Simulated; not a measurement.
Values are calculated unless marked as measured or tabulated.
Species: Se. Configuration: [Ar] 3d10 4s2 4p4 (the NIST ground configuration).

Level of theory: Dirac Kohn-Sham, exchange-only B88, spin-unpolarised, spherical densities, point nucleus; open shells fill j = l - 1/2 first (a radial shooting solver on a logarithmic mesh with Libxc functionals).

Energy parts (hartree):
total: -2428.90770
kinetic: 2488.65956
electron-nucleus: -5867.24451
Hartree: 1036.34259
exchange: -86.66535

Orbitals (lengths in bohr, moments of r in powers of bohr; r(max) is where P^2 peaks; r(90%) holds 90 % of the orbital's charge):
orbital  occ.  eigenvalue (hartree)   r(max)  r(90%)   <1/r>      <r>
1s1/2       2             -459.4755  0.02879  0.0788   34.56  0.04408
2s1/2       2             -59.00625   0.1646   0.303   7.684   0.1957
2p1/2       2             -52.93999   0.1295   0.276   7.651   0.1685
2p3/2       4             -51.40408   0.1327   0.281   7.415   0.1723
3s1/2       2              -7.79188   0.5023   0.857   2.499   0.5741
3p1/2       2              -5.71837   0.4945   0.892   2.379   0.5826
3p3/2       4              -5.50222   0.5031   0.908   2.322   0.5932
3d3/2       4              -1.92782   0.4507    1.05   2.040   0.6287
3d5/2       6              -1.89493   0.4534    1.05   2.025   0.6331
4s1/2       2              -0.60055    1.507    2.70  0.7392    1.797
4p1/2       2              -0.21556    1.786    3.61  0.5777    2.300
4p3/2       2              -0.20193    1.823    3.70  0.5631    2.356

The highest occupied level is 4p3/2 at -5.495 eV. For comparison, the ionisation energy in NIST's Atomic Spectra Database is 9.752 eV (measured). In exact Kohn-Sham theory the highest level is minus the ionisation energy, but local and semilocal functionals leave it too shallow, through self-interaction and a potential that decays too fast; potentials with the right tail come closer. The density falls to 0.001 e/bohr^3 at r = 4.32 bohr. Summed over all electrons, <r^2> = 41.81 bohr^2, which gives a Langevin (diamagnetic) susceptibility term of -33.1 x 10^-6 cm^3/mol.

Beside tabulated values, note that spin-unpolarised runs miss the spin-polarisation part of the exchange energy of open shells.

Time and hardware: the calculation behind this took 0.12 s of wall time on one thread of Arm Neoverse V2. The host was shared, so the time is rough.
